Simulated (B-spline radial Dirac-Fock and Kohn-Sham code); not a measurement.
**Form factor and incoherent scattering function of At⁵²⁺**

System: astatine as At⁵²⁺ in the configuration [Ar] 3d10 4s2 4p3.

The run's input, task.json:

```json
{"items": [{
  "Z": 85,
  "q": 52,
  "cfg": [[1, 0, 2], [2, 0, 2], [2, 1, 6], [3, 0, 2], [3, 1, 6], [3, 2, 10], [4, 0, 2], [4, 1, 3]],
  "A": 210,
  "rrms": 5.5391,
  "do": ["scatter"],
  "s": [0.0, 0.05, 0.1, 0.15, 0.2, 0.25, 0.3, 0.35, 0.4, 0.45, 0.5, 0.6, 0.7, 0.8, 0.9, 1.0, 1.1, 1.2, 1.4, 1.6, 1.8, 2.0, 2.5, 3.0, 3.5, 4.0, 5.0, 6.0],
  "pz": [0, 0.1, 0.15, 0.21, 0.31, 0.46, 0.67, 0.99, 1.4, 2.1, 3.1, 4.6, 6.7, 9.8, 14.0, 21.0, 31.0, 45.0, 66.0, 97.0, 140.0],
  "hv_scatter": [1000, 2000, 5000, 8047.8, 10000, 30000, 50000, 200000]
}]}
```

Launch: `python xray_run.py task.json out`

These are calculated numbers from a radial atomic solver; the model is Dirac-Fock orbitals of the configuration average with a finite nucleus. f₀ is the Fourier transform of the spherical electron density, S the Waller-Hartree incoherent function, and s = sin θ/λ. The electron scattering factor follows from the Mott-Bethe formula f_e = 0.023934 Å⁻¹·(Z − f₀)/s².

```tsv
s (Å⁻¹)	f₀	S	f_e (Å)
0	33.000	0.000	–
0.05	32.979	0.022	498.031
0.1	32.915	0.089	124.661
0.15	32.809	0.199	55.517
0.2	32.662	0.352	31.317
0.25	32.474	0.544	20.114
0.3	32.248	0.774	14.028
0.35	31.985	1.038	10.358
0.4	31.686	1.334	7.975
0.45	31.354	1.658	6.341
0.5	30.992	2.006	5.171
0.6	30.182	2.762	3.644
0.7	29.279	3.573	2.722
0.8	28.304	4.414	2.120
0.9	27.277	5.264	1.706
1	26.219	6.108	1.407
1.1	25.148	6.933	1.184
1.2	24.080	7.733	1.013
1.4	22.004	9.246	0.769
1.6	20.065	10.641	0.607
1.8	18.296	11.929	0.493
2	16.702	13.123	0.409
2.5	13.374	15.760	0.274
3	10.765	18.006	0.197
3.5	8.737	19.955	0.149
4	7.243	21.652	0.116
5	5.521	24.362	0.076
6	4.678	26.314	0.053
```

f₀ starts at the number of electrons, 33, and has fallen to half at s ≈ 2.03 Å⁻¹. The sum of ⟨r²⟩ over the electrons is 1.159 bohr². For an ion f_e diverges as s goes to zero, because of the net charge.
